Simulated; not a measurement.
Question: The mean radii <r> (bohr) of the occupied orbitals of an atom or ion are listed with their occupations. All-electron calculation, Dirac Kohn-Sham, PBE, spin-unpolarised, spherical densities, point nucleus. Program: a radial shooting solver on a logarithmic mesh with Libxc functionals.

orbital  occ.      <r>
1s1/2       2  0.01278
2s1/2       2  0.05281
2p1/2       2  0.04253
2p3/2       4  0.05334
3s1/2       2   0.1378
3p1/2       2   0.1292
3p3/2       4   0.1486
3d3/2       4   0.1278
3d5/2       6   0.1334
4s1/2       2   0.2984
4p1/2       2   0.2961
4p3/2       4   0.3337
4d3/2       4   0.3287
4d5/2       6   0.3397
4f5/2       6   0.3250
4f7/2       8   0.3303
5s1/2       2   0.6136
5p1/2       2   0.6352
5p3/2       4   0.7149
5d3/2       4   0.7897
5d5/2       6   0.8173
6s1/2       2    1.343
6p1/2       2    1.488
6p3/2       4    1.717
5f5/2       3    1.187
5f7/2       4    1.219

Name the element and its charge. Open shells, if any, are shared by 2j + 1.

Answer: Z = 96, curium, charge +3: Cm3+ in [Rn] 5f7. The 1s radius gives Z: for a bare nucleus <r> = (2 gamma + 1)/(2Z) with gamma = sqrt(1 - (Z/c)^2), 0.01264 bohr for Z = 96, and screening makes it slightly larger (0.01278 here). The occupations add up to 93, and the charge is Z minus that.

Time and hardware: the calculation behind this needed 0.18 s of wall time on one thread (processor not recorded).
